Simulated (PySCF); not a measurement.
A PySCF script (with the pyscf-properties extension) for the NMR shieldings of `C[C@@H](Br)[Si@@H]1CBCC1`, C5H12BBrSi, on a GFN2-xTB geometry:

```python
import basis_set_exchange as bse
import numpy as np
from pyscf import gto, dft
from pyscf.prop import nmr

atoms = """
C     2.823300    0.708066   -0.048523
C     1.880258   -0.350732   -0.573602
Br    2.677829   -2.135689   -0.286518
Si    0.186257   -0.390516    0.314905
C    -1.108611   -1.510676   -0.510502
B    -2.459900   -0.712660   -0.379815
C    -2.279877    0.755460    0.156556
C    -0.812738    1.210621    0.091214
H     3.795573    0.659308   -0.538238
H     2.391408    1.691127   -0.229339
H     2.972663    0.591752    1.022961
H     1.790804   -0.274061   -1.657310
H     0.439734   -0.725004    1.726320
H    -1.163184   -2.519013   -0.102857
H    -0.881236   -1.655259   -1.569598
H    -3.510128   -1.178301   -0.603297
H    -2.941330    1.503095   -0.287659
H    -2.575831    0.705216    1.211519
H    -0.610113    1.988815    0.825266
H    -0.620028    1.649130   -0.889975
"""
names = dict.fromkeys(["C", "Br", "Si", "B", "H"], "pcSseg-1")
basis = {el: gto.basis.parse(bse.get_basis(n, elements=[el], fmt="nwchem")) for el, n in names.items()}
mol = gto.M(atom=atoms, basis=basis, charge=0, verbose=0)
mf = dft.RKS(mol, xc="PBE0")
mf.grids.level = 2
mf.grids.alignment = dft.numint.BLKSIZE   # the property module wants whole blocks of grid points
mf.conv_tol = 1e-9
mf.kernel()

calc = nmr.RKS(mf)   # GIAO
C = mf.mo_coeff
Co = C[:, mf.mo_occ > 0]
resp = mf.gen_response(singlet=True, hermi=2)
def vind(x):   # induced exchange potential for any number of trial vectors
    d = np.einsum("pi,xij,qj->xpq", C, 2 * x.reshape(-1, C.shape[1], Co.shape[1]), Co, optimize=True)
    return np.einsum("xpq,pi,qj->xij", resp(d - d.transpose(0, 2, 1)), C, Co, optimize=True).ravel()
mo1, _ = nmr.rhf.solve_mo1(calc, with_cphf=vind)
sigma = calc.kernel(mo1)
for i, s in enumerate(sigma):   # ppm
    print("%2d %-2s %9.2f" % (i, mol.atom_pure_symbol(i), np.trace(s) / 3))
```

Question: Give the expected output.

Answer: 
```
 0 C     161.52
 1 C     141.06
 2 Br   2211.75
 3 Si    335.78
 4 C     170.04
 5 B       6.44
 6 C     153.18
 7 C     174.75
 8 H      29.66
 9 H      30.18
10 H      30.06
11 H      28.31
12 H      27.29
13 H      30.31
14 H      31.33
15 H      23.37
16 H      29.19
17 H      30.77
18 H      30.51
19 H      31.18
```

These numbers come from an equivalent density-fitted implementation of the same equations, which agrees with the script to about 0.01 ppm for H and up to a few tenths of a ppm for heavy atoms, so last digits may differ.

Relativistic effects, spin–orbit coupling among them, are left out; they matter for Br and for the light atoms bonded to it.

Size and cost of the density-fitted run: 227 basis functions, 60 s wall time on 1 thread of an Arm Neoverse V1, shared host; peak memory 0.96 GiB.
